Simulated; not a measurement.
1,2-elimination

Start structure (CH₅Cl₂NSi, closed shell), relaxed at PBE0-D4/def2-TZVP:

```
10
angstrom
Si -0.4340 0.3805 0.0577
C 1.3551 0.1303 0.4334
N -1.1379 -1.0226 -0.5889
H -0.7205 -1.4656 -1.3926
Cl -0.5871 2.0290 -1.1780
Cl -1.5037 0.8295 1.7471
H 1.7915 1.0442 0.8395
H 1.4775 -0.6766 1.1585
H 1.8998 -0.1296 -0.4781
H -2.1409 -1.1190 -0.5983
```

The step: CH₅Cl₂NSi ([CH3][Si]([NH2])([Cl])[Cl]) → SiNHCl₂ ([NH][Si]([Cl])[Cl]) + CH₄; bonds formed: C2–H4; bonds broken: Si1–C2, N3–H4. Computed with an electronic-structure code (basis: def2-TZVPP and def2-QZVPP); correlated methods freeze the cores. Extrapolation: Hartree–Fock as exp(−7.88 √X), correlation as X^−2.97. Energies below are by CCSD(T) at an estimated basis limit (MP2 extrapolated from triple and quadruple zeta, plus CCSD(T) − MP2 in triple zeta).

Task: What are the electronic barrier and the energy of the step, from the start structure to the end structure? (Judge from chemistry; the value comes from the calculation.)

Result: Computed: Barrier 3.643 eV; step energy 2.528 eV (uphill); reverse barrier, their difference, 1.115 eV. Barrier and step energy count from the start structure, the reverse barrier from the end structure.

The saddle point: One imaginary mode of 989i cm⁻¹.
```
  pair  start (Å)  saddle (Å)  end (Å)
 C2–H4       3.19        1.27     1.09
Si1–C2       1.85        2.12     3.50
 N3–H4       1.01        1.53     3.11
```

Zero-point energy (harmonic, PBE0-D4): ZPE is 1.822 eV at the start and 1.658 eV at the saddle, so the barrier goes from 3.643 to 3.478 eV.

First-order rate constant out of the start structure at 298 K by transition-state theory, with harmonic vibrational free energies alone and no tunnelling: ΔA‡ = 3.482 eV, so k = (kB T/h) exp(−ΔA‡/kB T) ≈ 10^-46 s⁻¹ (an order of magnitude at best: rotation, the number of equivalent paths and anharmonicity are left out).

The T1 diagnostic stays at or below 0.014.

Labels in which every atom is bracketed show which atoms are joined, not bond orders.

For scale, one of the runs: CCSD(T)/def2-TZVPP, 258 basis functions, launched by `dft run in.yaml --threads 8 --pin off --events-out ev --progress --plain --max-ram 19148MiB`. Hardware: 8 CPU threads of an Arm Neoverse V1, shared host. Wall time 100 s; peak host memory 5.6 GiB.
